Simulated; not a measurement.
The same ligand exchange along the group B, Al, Ga, In.

Isolated molecules relaxed with PBE0-D4/def2-TZVP; ΔE leaves out vibrations. CCSD(T)/CBS is the MP2 limit (def2-TZVPP, def2-QZVPP) plus CCSD(T) − MP2 in def2-TZVPP, frozen cores. This one scheme is used for every species. DFT in def2-TZVPP. Elements past krypton have def2 core potentials. For Ga, In, Se outer-core shells are correlated without core-valence functions, which leaves a few kJ/mol of doubt a bond. Scalar relativity is left out up to krypton. Each species was taken in one conformer, which may not be the lowest.

```json
{"reaction": "`FB(F)[SiH3]` + `C[SeH]` → `C[Se]B(F)F` + SiH₄", "CCSD(T)/CBS(def2) (eV)": "?"}
{"reaction": "`[F][Al]([F])[SiH3]` + `C[SeH]` → `C[Se][Al]([F])[F]` + SiH₄", "CCSD(T)/CBS(def2) (eV)": "-1.06"}
{"reaction": "`[F][Ga]([F])[SiH3]` + `C[SeH]` → `C[Se][Ga]([F])[F]` + SiH₄", "CCSD(T)/CBS(def2) (eV)": "-0.70"}
{"reaction": "`[F][In]([F])[SiH3]` + `C[SeH]` → `C[Se][In]([F])[F]` + SiH₄", "CCSD(T)/CBS(def2) (eV)": "-0.58"}
```

Task: Fill in the missing values. (An estimate is asked.)

Result: Computed: `FB(F)[SiH3]` + `C[SeH]` → `C[Se]B(F)F` + SiH₄: -0.84 eV.

Largest T1 diagnostic: 0.016, for `[F][In]([F])[SiH3]`.

Wall times of runs on species here (5 to 8 atoms): PBE0-D4/def2-TZVPP single point (10 runs), 0.45 to 4.6 s each; PBE0-D4/def2-TZVP vibrational analysis (10 runs), 9 s to 3 min each. They ran on 2 to 4 threads of various AMD EPYC and Arm Neoverse processors (where recorded). Some hosts were shared, and the program was a development build.
